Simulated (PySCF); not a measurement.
C₂H₆BNO, neutral, multiplicity 1. Atoms are numbered in the order given.

```xyz
11

B      1.2351    -0.4715    -1.1158
H      1.4888    -1.6486    -0.8711
H      2.1403     0.3095    -0.8561
O      0.5363    -0.1666    -2.3051
H      0.0726    -0.9375    -2.6467
C     -1.3357     0.5865     2.1863
C     -0.4805     0.1926     1.0778
N      0.2002    -0.1111     0.1994
H     -1.5831    -0.2892     2.8049
H     -2.2671     1.0259     1.7987
H     -0.8215     1.3335     2.8097
```

Geometry optimised at B3LYP-D3(BJ)/def2-SVP. The structure was generated by enumeration; whether it is a known compound was not checked.

Level of theory: PBE/pcSseg-1 run with PySCF.

GIAO shieldings, no solvent; atoms alike by connectivity are averaged. δ = σ(ref) − σ: ¹¹B against BF3 (σ = 83.9 ppm); ¹H against TMS (σ = 31.49 ppm); ¹⁷O against H2O (σ = 334.3 ppm); ¹³C against TMS (σ = 182.0 ppm); ¹⁵N against NH3 (σ = 267.0 ppm), references at their B3LYP-D3(BJ)/def2-TZVP geometries, non-relativistic.

```json
[
 {"nucleus": "¹¹B", "atoms": "B1", "count": "1", "δ (ppm)": "-15.6"},
 {"nucleus": "¹H", "atoms": "H2, H3", "count": "2", "δ (ppm)": "3.99"},
 {"nucleus": "¹H", "atoms": "H9, H10, H11", "count": "3", "δ (ppm)": "2.44"},
 {"nucleus": "¹H", "atoms": "H5", "count": "1", "δ (ppm)": "0.94"},
 {"nucleus": "¹⁷O", "atoms": "O4", "count": "1", "δ (ppm)": "50.7"},
 {"nucleus": "¹³C", "atoms": "C7", "count": "1", "δ (ppm)": "116.1"},
 {"nucleus": "¹³C", "atoms": "C6", "count": "1", "δ (ppm)": "4.1"},
 {"nucleus": "¹⁵N", "atoms": "N8", "count": "1", "δ (ppm)": "260.7"}
]
```
